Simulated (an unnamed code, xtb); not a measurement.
One start, two levels: NbF5 (intended: SMILES [F][Nb]([F])([F])([F])[F]), every atom displaced at random, sigma 0.20 A.

```xyz
6

Nb    -0.1318    -0.0799    -0.0610
F      0.8045     0.2526    -1.8191
F      0.0940     0.8784     1.5494
F     -0.7909    -1.2730     0.2359
F      1.2964    -0.8765     0.2878
F     -1.2723     1.0983    -0.1929
```
Charge 0, spin multiplicity 1.

With GFN2-xTB in xtb the first stationary point (minimum) lies 112.6 kcal/mol below the start; the intended bonds are there; point group D3h.

**Question.** What does PBE0/def2-TZVP with def2 ECPs, restricted in the unnamed code give from the same start?

**Answer.** The same connectivity: the first stationary point (minimum) lies 221.8 kcal/mol below the start; the intended bonds are there; point group D3h.
Distances (Å): Nb1–F2 1.831, Nb1–F3 1.831, Nb1–F4 1.831, Nb1–F5 1.864, Nb1–F6 1.864; angles (°): F2–Nb1–F3 120.1, F2–Nb1–F4 119.9, F2–Nb1–F5 89.9, F2–Nb1–F6 89.9, F3–Nb1–F4 119.9, F3–Nb1–F5 90.0, F3–Nb1–F6 90.0, F4–Nb1–F5 90.1, F4–Nb1–F6 90.1, F5–Nb1–F6 179.8.  Bonds are judged by distance (1.2 times the sum of covalent radii, 1.32 for bridging hydrogen, 1.5 where pieces are held stiffly; atoms across a flat four-ring of two O, N, S or halogen bridges, and doubly bridged s-block atoms, are not joined).
